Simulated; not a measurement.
Starting geometry of a relaxation: FH4OSi2 (charge -1), drawn as O[SiH-][SiH2]F.

```xyz
8

Si    -1.1898     0.0114     0.0082
Si     0.8541    -0.8894    -0.0315
O      1.9089     0.0358     0.9568
F     -1.1164     1.5922    -0.5740
H     -1.6932     0.0206     1.3897
H     -2.0917    -0.7826    -0.8394
H      1.3575    -0.9021    -1.4132
H      1.9705     0.9141     0.5034
```
Charge -1, spin multiplicity 1.

**Question.** Where does a relaxation with PBE0-D3(BJ)/def2-TZVPD, restricted take it?

**Answer.** After 9 energy evaluations the energy has fallen by 13.4 kcal/mol and the intended bonds are there. The end point (C1): minimum.

Final geometry:
```xyz
8

Si    -1.1150     0.0431    -0.0054
Si     0.9569    -1.0746     0.0753
O      2.0570    -0.0193     0.9088
F     -1.3484     1.5738    -0.5966
H     -1.8274     0.1438     1.3228
H     -2.0572    -0.7929    -0.8397
H      1.2612    -0.7372    -1.4023
H      2.0729     0.8632     0.5371
```

Another start of this set ends 22.5 kcal/mol lower at this level ([O-][Si@H](F)[SiH3]; C1). Bonds are judged by distance (1.2 times the sum of covalent radii, 1.32 for bridging hydrogen, 1.5 where pieces are held stiffly; atoms across a flat four-ring of two O, N, S or halogen bridges, and doubly bridged s-block atoms, are not joined).
